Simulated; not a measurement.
Reactions of H7NO2Si2 (`O[SiH](O)N[SiH3]`).

Computed with an electronic-structure code on PBE0-D4/def2-TZVP structures; ΔE is electronic, products minus reactants. CCSD(T)/CBS adds triple-zeta CCSD(T) − MP2 to the extrapolated MP2 energy (def2 sets, frozen cores). This one scheme is used for every species, atoms too. For atomizations the MP2-based limit and the directly extrapolated one differ by several kJ/mol either way, and by 10 to 25 for some Ge, Se and Sn compounds, so smaller differences from it don't rank the levels. Functionals use def2-TZVPP. Open shells (•) are unrestricted, without spin–orbit coupling. Spin–orbit coupling would lower the free atoms: a little for O, Si. One conformer a species, not always the lowest.

```csv
reaction,HF/CBS(def2) (kcal/mol),PBE-D4 (kcal/mol),CCSD(T)/CBS(def2) (kcal/mol)
`O[SiH](O)N[SiH3]` → 7 H• + N• + 2 O• + 2 Si•,740.9,1031.8,1036.4
`O[SiH](O)N[SiH3]` + `CBN[SiH3]` → `CBN([SiH3])[SiH3]` + `N[SiH](O)O`,6.8,4.5,4.5
`O[SiH](O)N[SiH3]` + `S[SiH2]Cl` → `O[SiH](O)S[SiH2]Cl` + `N[SiH3]`,5.9,0.2,2.8
`O[SiH](O)N[SiH3]` + `CC(N)O` → `CC(O)N[SiH3]` + `N[SiH](O)O`,3.6,2.6,3.1
`O[SiH](O)N[SiH3]` + `C[SiH2]N` → `C[SiH2]N[SiH](O)O` + `N[SiH3]`,0.5,0.4,0.5
`O[SiH](O)N[SiH3]` + `CN[SiH2]F` → `CN([SiH2]F)[SiH](O)O` + `N[SiH3]`,5.4,2.7,3.0
`O[SiH](O)N[SiH3]` + `C[CH2][AlH][OH]` → `C[CH2][AlH][O][SiH3]` + `N[SiH](O)O`,-16.4,-11.1,-12.6
`O[SiH](O)N[SiH3]` → `N[SiH3]` + `O[Si]O`,52.8,47.5,52.3
`O[SiH](O)N[SiH3]` + NH₃ → `N[SiH](O)N[SiH3]` + H₂O,13.7,11.0,11.4
```

Largest T1 diagnostic: 0.015, for `O[Si]O`.

Wall times of runs on species here (3 to 15 atoms): PBE-D4/def2-TZVPP single point (19 runs), 0.25 to 14 s each on 2 to 4 threads, plus one NVIDIA H100 GPU for 3 of the runs; PBE0-D4/def2-TZVP vibrational analysis (15 runs), 0.8 s to 3.5 min each on 2 to 4 threads, plus one NVIDIA H100 GPU for 2 of the runs. They ran on various AMD EPYC and Arm Neoverse processors (where recorded). Some hosts and some GPUs were shared with other jobs. The program was a development build.
